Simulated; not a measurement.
Relaxed structures of CH5BOSi, closed shell (PBE0-D4/def2-TZVP; forces vanish, vibrations not checked; lower isomers may exist, and structures with a doubtful reference or unclear bonds are left out; Å). Basis: def2-TZVPP; cores frozen in the correlated methods.

Q: Rank them by CCSD(T) energy, lowest first, and give each one's height above the lowest. Links in brackets join atoms within 1.22 times the sum of their covalent radii (1.1 for two metals). (Judge from chemistry; the value comes from the calculation.)
A.
CH₅BOSi ([OH][BH][CH][SiH2])
```
9
angstrom
C 0.4030 0.2730 -0.0423
Si 0.0443 -0.5812 -1.4788
B 0.2057 -0.3107 1.3568
O -0.2940 -1.5774 1.5005
H -0.4905 -1.9577 -1.5058
H 0.7942 1.2816 -0.1434
H 0.2421 -0.0109 -2.8323
H 0.4796 0.3160 2.3499
H -0.3747 -1.8395 2.4185
```
B.
CH₅BOSi ([BH2][SiH][CH][OH])
```
9
angstrom
C 0.2578 -1.0837 0.5615
Si 0.3035 -0.0124 -0.8385
B -0.4587 1.7634 -0.8038
O -0.2887 -0.7898 1.7492
H -0.4257 2.4859 -1.7541
H -0.9758 2.1382 0.2054
H 0.9912 -0.7003 -1.9555
H 0.7029 -2.0782 0.4909
H -0.1934 -1.5279 2.3577
```
C.
a complex of CH₄Si ([CH2][SiH2]) + BHO ([BH][O])
```
9
angstrom
C -0.5474 1.2368 -0.9347
Si 1.0621 0.7418 -0.6959
B -0.4141 -1.4825 0.9317
O 0.7715 -1.6854 1.0002
H -1.1400 0.8871 -1.7724
H -1.0442 1.9283 -0.2637
H 1.7531 -0.1726 -1.6258
H -1.5817 -1.3791 0.9302
H 1.8843 1.2413 0.4235
```
D.
CH₅BOSi ([CH3][SiH][B][OH])
```
9
angstrom
C -0.6884 1.5966 -0.4753
Si -0.1795 -0.2223 -0.6596
B 0.0946 -1.0685 1.0065
O -0.0524 -1.9560 1.9559
H -1.0779 1.9562 -1.4303
H 0.1425 2.2369 -0.1784
H 1.1560 -0.3407 -1.3255
H -1.4883 1.6922 0.2616
H 0.5261 -1.8754 2.7219
```
E.
CH₅BOSi ([CH2][SiH][BH][OH])
```
9
angstrom
C -0.4005 1.6475 -0.8308
Si 0.2877 0.0808 -0.9065
B 0.2765 -1.1963 0.6428
O -0.3041 -0.7894 1.7920
H -0.3992 2.3456 -1.6605
H -0.8745 2.0077 0.0762
H 0.9233 -0.3548 -2.1760
H 0.7660 -2.2938 0.5700
H -0.2752 -1.4471 2.4927
```

A: By the calculation: A (0.0 kJ/mol), E (51.4 kJ/mol), C (81.0 kJ/mol), D (91.0 kJ/mol), B (264.3 kJ/mol). Heights count from the lowest.

The T1 diagnostic stays at or below 0.019. The restricted Hartree–Fock reference is unstable towards an unrestricted one at one or more of these structures.

For scale, one of the runs: CCSD(T)/def2-TZVPP, 205 basis functions, launched by `dft run in.yaml --threads 2 --pin off --events-out ev --progress --plain --max-ram 4352MiB`. Time: 88 s of wall clock on 2 CPU threads of an Arm Neoverse V1; the host was shared. Peak host memory: 2.6 GiB.
